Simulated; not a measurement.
Reactions of C5H10O2 (`CCCCC(=O)O`).

Gas-phase electronic energies from the program, PBE0-D4/def2-TZVP geometries. CCSD(T)/CBS adds triple-zeta CCSD(T) − MP2 to the extrapolated MP2 energy (def2 sets, frozen cores). This one scheme is used for every species. DFT in def2-TZVPP. For Ge, Se outer-core shells are correlated without core-valence functions, which leaves a few kJ/mol of doubt a bond. Scalar relativity is left out up to krypton. One conformer a species, not always the lowest.

| reaction | PBE-D4 (eV) | ωB97X-V (eV) | HF/CBS(def2) (eV) | MP2/CBS(def2) (eV) |
| --- | --- | --- | --- | --- |
| `CCCCC(=O)O` + `[CH3][GeH2][SH]` → `C[S][GeH2][CH3]` + `CCCC(=O)O` | 0.13 | 0.18 | 0.22 | 0.14 |
| `CCCCC(=O)O` + `C[SeH]` → `CC[Se]C` + `CCC(=O)O` | -0.04 | 0.01 | 0.01 | -0.06 |
| `CCCCC(=O)O` + `O[SiH2][SiH3]` → `O=C(O)O[SiH2][SiH3]` + `CCCC` | -0.16 | -0.18 | -0.25 | -0.07 |
| `CCCCC(=O)O` + NH₃ → `CCCCN` + `O=CO` | 0.68 | 0.71 | 0.69 | 0.76 |
| `CCCCC(=O)O` → `COC1CCCO1` | 1.35 | 1.22 | 1.37 | 1.35 |
| `CCCCC(=O)O` + `CCCCS` → `CCCCSCCCC` + `O=CO` | 0.32 | 0.39 | 0.53 | 0.30 |
| `CCCCC(=O)O` + CH₃OH → `COC(=O)O` + `CCCC` | -0.28 | -0.30 | -0.41 | -0.20 |
| `CCCCC(=O)O` + `CF` → `CCCCF` + `CC(=O)O` | -0.17 | -0.16 | -0.20 | -0.12 |
| `CCCCC(=O)O` + `C#CCC` → `CCC#CCCC` + `CC(=O)O` | -0.27 | -0.20 | -0.23 | -0.21 |
| `CCCCC(=O)O` + `N=C(O)O` → `CN=C(O)O` + `CCCC(=O)O` | 0.28 | 0.30 | 0.33 | 0.33 |

Q: Give the CCSD(T)/CBS values in the same order. (Estimate.)

A: The calculation gave: 0.17, -0.02, -0.09, 0.74, 1.29, 0.35, -0.21, -0.14, -0.17, 0.33 eV.

Largest T1 diagnostic: 0.016, for `O=CO`.

Wall-clock times of runs on species here (4 to 27 atoms): PBE-D4/def2-TZVPP single point (25 runs), 0.7 to 31 s each on 2 to 5 threads, plus one NVIDIA H100 GPU for 6 of the runs; PBE0-D4/def2-TZVP vibrational analysis (17 runs), 7.5 s to 4.7 min each on 2 to 4 threads. They ran on various AMD EPYC, Arm Neoverse and Intel Xeon processors (where recorded). Some hosts and some GPUs were shared, and the program was a development build.
